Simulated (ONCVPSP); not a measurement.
**PW91 ONCV dataset for nobelium, scalar-relativistic all-electron reference.**

Input for ONCVPSP 4.0.1:

```
# ATOM AND REFERENCE CONFIGURATION
# atsym  z   nc   nv     iexc    psfile
  No 102.00   13    5  -109134      upf
#
#   n    l    f
    1    0    2.00
    2    0    2.00
    2    1    6.00
    3    0    2.00
    3    1    6.00
    3    2   10.00
    4    0    2.00
    4    1    6.00
    4    2   10.00
    4    3   14.00
    5    0    2.00
    5    1    6.00
    5    2   10.00
    5    3   13.50
    6    0    2.00
    6    1    6.00
    6    2    0.50
    7    0    2.00
#
# PSEUDOPOTENTIAL AND OPTIMIZATION
# lmax
    3
#
#   l,   rc,      ep,       ncon, nbas, qcut
    0    2.10    0.00    4    7    6.90
    1    1.70    0.00    4    8    3.80
    2    3.15    0.00    4    9    5.90
    3    1.05    0.00    4    9   14.30
#
# LOCAL POTENTIAL
# lloc, lpopt,  rc(5),   dvloc0
    3    5    1.05    0.00
#
# VANDERBILT-KLEINMAN-BYLANDER PROJECTORs
# l, nproj, debl
    0    2    3.40
    1    2    2.10
    2    2    4.00
    3    0    1.10
#
# MODEL CORE CHARGE
# icmod, fcfact, rcfact
    3    4.25    1.55
#
# LOG DERIVATIVE ANALYSIS
# epsh1, epsh2, depsh
   -4.00    5.00    0.02
#
# OUTPUT GRID
# rlmax, drl
    6.00    0.01
#
# TEST CONFIGURATIONS
# ncnf
    4
# nvcnf
#   n    l    f
    5
    5    3   14.00
    6    0    2.00
    6    1    6.00
    6    2    0.00
    7    0    2.00
#
    5
    5    3   14.00
    6    0    2.00
    6    1    6.00
    6    2    0.00
    7    0    1.00
#
    5
    5    3   14.00
    6    0    2.00
    6    1    6.00
    6    2    0.00
    7    0    0.00
#
    6
    5    3   14.00
    6    0    2.00
    6    1    6.00
    6    2    0.00
    7    0    0.00
    7    1    1.00
#
```

Command:

```bash
oncvpsp.x < No.dat > No.out
```

The program printed (shortened: citation, most of the input echo, consistency checks and plot data are left out):

```
ONCVPSP  (Optimized Norm-Conservinng Vanderbilt PSeudopotential)
scalar-relativistic version 4.0.1

#   n    l    f        energy (Ha)
    1    0    2.00    -5.5303423E+03
    2    0    2.00    -1.0774996E+03
    2    1    6.00    -8.5474969E+02
    3    0    2.00    -2.8060873E+02
    3    1    6.00    -2.2028743E+02
    3    2   10.00    -1.7679103E+02
    4    0    2.00    -7.5575401E+01
    4    1    6.00    -5.5999884E+01
    4    2   10.00    -3.9422858E+01
    4    3   14.00    -2.2875067E+01
    5    0    2.00    -1.7542533E+01
    5    1    6.00    -1.1235430E+01
    5    2   10.00    -5.5042123E+00
    5    3   13.50    -3.1575526E-01
    6    0    2.00    -2.4471043E+00
    6    1    6.00    -1.0164515E+00
    6    2    0.50    -3.4554499E-02
    7    0    2.00    -1.7502756E-01

Reference configufation results
  iterations    32
  all-electron total energy (Ha)   -3.65950054D+04

Begin loop to  construct optimized pseudo wave functions
and semi-local pseudopoentials for all angular momenta

Calculating optimized projector #   1

 for l=   0

    Fraction of norm inside rc  0.976876
    Optimizing pswf for qcut=   6.89 a_B^-1,  ecut=  23.75 Ha
    Residual kinetic energy error=  1.66D-07 Ha

    Energy error per electron        Cutoff
         Ha          eV             Ha
         0.01000     0.27211       10.64
         0.00100     0.02721       14.46
         0.00010     0.00272       17.39
         0.00001     0.00027       19.65

Calculating optimized projector #   2

 for l=   0

    Fraction of norm inside rc  0.084629
    Optimizing pswf for qcut=   6.89 a_B^-1,  ecut=  23.75 Ha
    Residual kinetic energy error=  2.04D-07 Ha

    Energy error per electron        Cutoff
         Ha          eV             Ha
         0.01000     0.27211        8.29
         0.00100     0.02721       13.50
         0.00010     0.00272       17.17
         0.00001     0.00027       19.92

   Wellstate for l =  1  n =  8
     eigenvalue =   1.0835
     asymptotic potential =   1.5835
     half-point radius =  4.8174

Calculating optimized projector #   1

 for l=   1

    Fraction of norm inside rc  0.663862
    Optimizing pswf for qcut=   3.81 a_B^-1,  ecut=   7.25 Ha
    Residual kinetic energy error=  9.14D-03 Ha

    Energy error per electron        Cutoff
         Ha          eV             Ha
         0.01000     0.27211        6.09
         0.00100     0.02721       59.54
         0.00010     0.00272       72.42
         0.00001     0.00027       96.72

Calculating optimized projector #   2

 for l=   1

    Fraction of norm inside rc  0.062614
    Optimizing pswf for qcut=   3.81 a_B^-1,  ecut=   7.25 Ha
    Residual kinetic energy error=  4.03D-03 Ha

    Energy error per electron        Cutoff
         Ha          eV             Ha
         0.01000     0.27211        5.31
         0.00100     0.02721       14.20
         0.00010     0.00272       42.54
         0.00001     0.00027       70.33

   Wellstate for l =  2  n = 10
     eigenvalue =   3.9654
     asymptotic potential =   4.4654
     half-point radius =  5.1782

Calculating optimized projector #   1

 for l=   2

    Fraction of norm inside rc  0.476933
    Optimizing pswf for qcut=   5.90 a_B^-1,  ecut=  17.42 Ha
    Residual kinetic energy error=  7.98D-10 Ha

    Energy error per electron        Cutoff
         Ha          eV             Ha
         0.01000     0.27211        4.74
         0.00100     0.02721        7.04
         0.00010     0.00272        9.11
         0.00001     0.00027       11.02

Calculating optimized projector #   2

 for l=   2

    Fraction of norm inside rc  0.171298
    Optimizing pswf for qcut=   5.90 a_B^-1,  ecut=  17.42 Ha
    Residual kinetic energy error=  1.54D-06 Ha

    Energy error per electron        Cutoff
         Ha          eV             Ha
         0.01000     0.27211        7.65
         0.00100     0.02721       10.68
         0.00010     0.00272       12.64
         0.00001     0.00027       15.70

Calculating optimized projector #   1

 for l=   3

    Fraction of norm inside rc  0.602004
    Optimizing pswf for qcut=  14.31 a_B^-1,  ecut= 102.44 Ha
    Residual kinetic energy error=  3.10D-05 Ha

    Energy error per electron        Cutoff
         Ha          eV             Ha
         0.01000     0.27211       73.38
         0.00100     0.02721       86.45
         0.00010     0.00272       96.55
         0.00001     0.00027      174.96

Construct Vanderbilt / Kleinmman-Bylander projectors

B matrix Hermiticity error, ll=   0
   1   2    2.9163E-04

  Orthonormal projector coefficients  2.2453E+01  1.6530E+00

B matrix Hermiticity error, ll=   1
   1   2   -2.5610E-04

  Orthonormal projector coefficients  1.8740E+01  2.8885E+00

B matrix Hermiticity error, ll=   2
   1   2   -1.4295E-04

  Orthonormal projector coefficients  1.0806E+01  6.7438E-01

Model core correction analysis
  based on d2Exc/dn_idn_j

d2excae - all-electron derivatives

   -1.572497D-02   -1.419701D-02   -9.995355D-03   -2.244608D-03
   -1.528185D-03
   -1.419692D-02   -2.116103D-02   -1.640177D-02   -2.784772D-03
   -1.202100D-03
   -9.995227D-03   -1.640171D-02   -1.935375D-02   -6.669200D-03
   -3.584898D-03
   -2.244523D-03   -2.784737D-03   -6.669085D-03   -1.620777D-02
   -1.931365D-02
   -1.527955D-03   -1.201964D-03   -3.584171D-03   -1.930821D-02
   -2.589769D-02

d2excps - pseudofunction derivatives with no core correction

   -2.645163D-02   -2.170107D-02   -1.321451D-02   -2.523298D-03
   -2.033432D-03
   -2.170100D-02   -2.223921D-02   -1.662014D-02   -3.042725D-03
   -1.360890D-03
   -1.321443D-02   -1.661992D-02   -1.950209D-02   -6.812269D-03
   -3.652417D-03
   -2.523217D-03   -3.042695D-03   -6.812163D-03   -1.619248D-02
   -1.932584D-02
   -2.033215D-03   -1.360509D-03   -3.651687D-03   -1.932040D-02
   -2.591460D-02

rms 2nd derivative error    3.166004E-03

rmatch, rhocmatch    0.8470   26.9812

Teter function model core charge with specified parameters

d2excps - pseudofunction derivatives with core correction

   -1.616156D-02   -1.416490D-02   -1.005837D-02   -2.287925D-03
   -1.560964D-03
   -1.416489D-02   -1.541100D-02   -1.323730D-02   -2.735348D-03
   -1.010890D-03
   -1.005828D-02   -1.323720D-02   -1.718547D-02   -6.526613D-03
   -3.533366D-03
   -2.287841D-03   -2.735308D-03   -6.526481D-03   -1.613617D-02
   -1.930957D-02
   -1.560733D-03   -1.010751D-03   -3.532637D-03   -1.930413D-02
   -2.587894D-02

rms 2nd derivative error    1.524838E-03

Pseudoatom total energy -206.686657

Diagnostic tests using Vanderbilt-Kleinman-Bylander pseudopotentials
  1 or more projectors used as specified by nproj input data

   l    rcore       rmatch      e in        delta e   norm test  slope test

   0   2.1027713   2.1666160  -2.4471043   0.0000024   1.0002320   1.0002168
   0   2.1027713   2.1666160  -0.1750276   0.0000015   1.0000279   1.0000219

   1   1.7055431   1.7573271  -1.0164515  -0.0000062   1.0001498   1.0001691
   1   1.7055431   1.7573271   1.0835485   0.0000084   1.0004023   1.0004023

   2   3.1583098   3.2542029  -0.0345545   0.0000001   1.0000085   1.0000063
   2   3.1583098   3.2542029   3.9654455   0.0000617   1.0000574   1.0000574

   3   1.0505731   1.0824708  -0.3157553   0.0000469   1.0000126   0.9999636

 Testing for bound ghosts
   n   l    E NL Schr. Eq   E Basis Diag.   E Cutoff

       0                      -14.943098     43.27  WARNING - GHOST(-)
   1   0       -2.447102       -2.446255     43.27
   2   0       -0.175026       -0.152353     43.27

       1                       -4.037983    104.00  WARNING - GHOST(-)
   2   1       -1.016458       -1.016213    104.00

   3   2       -0.034554       -0.030912     44.36

 Testing for highly-localized positive-energy ghosts
       l    <radius>/rc     E Basis Diag.   E Cutoff

       2        0.293435        1.987246     44.36  WARNING - GHOST(+)

Test configuration 0

   n   l     f        eae           eps        diff
   1   0  2.0000-5530.34228108
   2   0  2.0000-1077.49955799
   2   1  6.0000 -854.74968958
   3   0  2.0000 -280.60873163
   3   1  6.0000 -220.28743108
   3   2 10.0000 -176.79102799
   4   0  2.0000  -75.57540117
   4   1  6.0000  -55.99988378
   4   2 10.0000  -39.42285838
   4   3 14.0000  -22.87506678
   5   0  2.0000  -17.54253322
   5   1  6.0000  -11.23543046
   5   2 10.0000   -5.50421226
   5   3 13.5000   -0.31575526   -0.31570832    4.69D-05
   6   0  2.0000   -2.44710435   -2.44710190    2.45D-06
   6   1  6.0000   -1.01645146   -1.01645766   -6.21D-06
   6   2  0.5000   -0.03455450   -0.03455441    8.46D-08
   7   0  2.0000   -0.17502756   -0.17502603    1.53D-06

    Total energies and differences
      AE_ref= -3.65950054D+04  AE_tst= -3.65950054D+04  dif=  0.00D+00
      PS_ref= -2.06686657D+02  PS_tst= -2.06686657D+02  dif= -1.14D-13
      PSP excitation error=  1.14D-13

Test configuration 1

   n   l     f        eae           eps        diff
   1   0  2.0000-5530.22679225
   2   0  2.0000-1077.37980733
   2   1  6.0000 -854.63005753
   3   0  2.0000 -280.48389466
   3   1  6.0000 -220.16253795
   3   2 10.0000 -176.66631439
   4   0  2.0000  -75.45095542
   4   1  6.0000  -55.87558949
   4   2 10.0000  -39.29855029
   4   3 14.0000  -22.75023095
   5   0  2.0000  -17.41899256
   5   1  6.0000  -11.11364798
   5   2 10.0000   -5.38591633
   5   3 14.0000   -0.21406292   -0.21395444    1.08D-04
   6   0  2.0000   -2.35465363   -2.35200577    2.65D-03
   6   1  6.0000   -0.94311834   -0.94322036   -1.02D-04
   7   0  2.0000   -0.15340582   -0.15337209    3.37D-05

    Total energies and differences
      AE_ref= -3.65950054D+04  AE_tst= -3.65951278D+04  dif= -1.22D-01
      PS_ref= -2.06686657D+02  PS_tst= -2.06807933D+02  dif= -1.21D-01
      PSP excitation error= -1.13D-03

Test configuration 2

   n   l     f        eae           eps        diff
   1   0  2.0000-5530.48587593
   2   0  2.0000-1077.63800269
   2   1  6.0000 -854.88824946
   3   0  2.0000 -280.74132816
   3   1  6.0000 -220.41996181
   3   2 10.0000 -176.92375409
   4   0  2.0000  -75.70849683
   4   1  6.0000  -56.13314985
   4   2 10.0000  -39.55610301
   4   3 14.0000  -23.00770299
   5   0  2.0000  -17.67664813
   5   1  6.0000  -11.37150326
   5   2 10.0000   -5.64410122
   5   3 14.0000   -0.47278796   -0.47272574    6.22D-05
   6   0  2.0000   -2.61493531   -2.61198259    2.95D-03
   6   1  6.0000   -1.20259086   -1.20250560    8.53D-05
   7   0  1.0000   -0.36091028   -0.36083198    7.83D-05

    Total energies and differences
      AE_ref= -3.65950054D+04  AE_tst= -3.65948733D+04  dif=  1.32D-01
      PS_ref= -2.06686657D+02  PS_tst= -2.06553213D+02  dif=  1.33D-01
      PSP excitation error= -1.27D-03

Test configuration 3

psatom: WARNING lschvkbb convergence error n,l,iter=   3   2   3
ea(ii),et,emin,emax -3.455441E-02 -3.800986E-02 -3.800986E-02 -3.800986E-02
run_config: WARNING for fully non-local PS atom, stg. 1
 WARNING no output for configuration 4

Test configuration 4

psatom: WARNING lschvkbb convergence error n,l,iter=   3   2   3
ea(ii),et,emin,emax -3.455441E-02 -3.800986E-02 -3.800986E-02 -3.800986E-02
run_config: WARNING for fully non-local PS atom, stg. 1
 WARNING no output for configuration 5
```

Note: ghosts flagged at negative energy: s at -406.6 eV, p at -109.9 eV; GHOST(+) flagged for d at 54.1 eV. A true bound ghost makes a file unfit for plane-wave use.

The run took about 8.1 s on one core of a shared server CPU.
